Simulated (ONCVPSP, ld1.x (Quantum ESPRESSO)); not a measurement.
**Hardness and transferability of assorted potentials**

Generated with ld1.x 7.5 (TM, RRKJ, ultrasoft, PAW), atompaw 4.2 or ONCVPSP 4.0.1. The cutoff is in Ry: for ld1.x and atompaw files where the sum of valence levels is converged to 10 mRy in a Bessel basis, for ONCV files where the hardest occupied wave has 1 mHa per electron of residual kinetic energy. The error is the largest all-electron minus pseudo excitation energy over each file’s own four to seven test configurations (ionisations up to +4, promotions, holes and added fractions of an electron), all of which were solved. The labels leave out finer settings (local radius, basis sizes, second energies), which also bear on the numbers. Spin-polarised tests are not counted. The rows are a selection from randomly drawn settings: files with unsolved tests, undetermined cutoffs or missed reference levels are left out.

A true bound ghost makes a file unfit for plane-wave use even where its test errors are small: the radial tests pick states by their node count and pass the ghost by.

| element | potential | cutoff (Ry) | largest error (meV) | bound ghosts |
| --- | --- | --- | --- | --- |
| N | PAW, PBE, scalar-relativistic, rc 1.05/2.75/2.45 (spd), local smoothed, core correction yes, reference 2s2 2p3 | 12 | -40 | none |
| S | RRKJ, PW91, scalar-relativistic, rc 1.05/1.55 (sp), local s, core correction no, reference 3s2 3p4 | 80 | +386 | none |
| Pd | ONCV, PBE, scalar-relativistic, rc 1.85/1.60/1.45/1.75 (spdf), local smoothed, core correction yes, reference 4s2 4p6 4d9 5s1, qcut 6/9.1/6.3/6, projectors 2/2/2/2 | 132 | -4.2 | none |
| Ir | ONCV, PBEsol, scalar-relativistic, rc 1.50/1.20/2.30 (spd), local smoothed, core correction yes, reference 5s2 5p6 5d7 6s2, qcut 9.6/6.1/7.9, projectors 3/1/3 | 251 | +62 | none |
| Fr | ONCV, PBE, scalar-relativistic, rc 3.15/2.80/2.45 (spd), local d, core correction yes, reference 6s2 6p6 7s1, qcut 3/4.6/3.4, projectors 2/2/0 | 12 | -267 | none |
| Cf | ONCV, PBE, non-relativistic, rc 2.50/3.15/2.50 (spd), local d, core correction yes, reference 6s2 6p6 6d1 7s1.5 7p0.5, qcut 4.1/4.1/6.1, projectors 2/2/0 | 13 | -125 | none |

(1) Fill in the row for Au: ONCV, Wu-Cohen, scalar-relativistic, rc 1.20/1.65/1.75 (spd), local smoothed, core correction yes, reference 5s2 5p6 5d10 6s1, qcut 8.2/7.3/9.4, projectors 2/1/2.

(2) Fill in the row for Au: PAW, LDA (PZ), scalar-relativistic, rc 2.45/3.25/2.50 (spd), local smoothed, core correction yes, reference 5d10 6s0.5 6p0.

## Answers

(1) cutoff 64 Ry, largest error -129 meV, bound ghosts: s.

(2) cutoff 18 Ry, largest error -221 meV, bound ghosts: none.

Timing: 8 timed runs behind this took 3.6 to 9.6 s of wall time each (median 4.1 s), on one thread (processor not recorded).
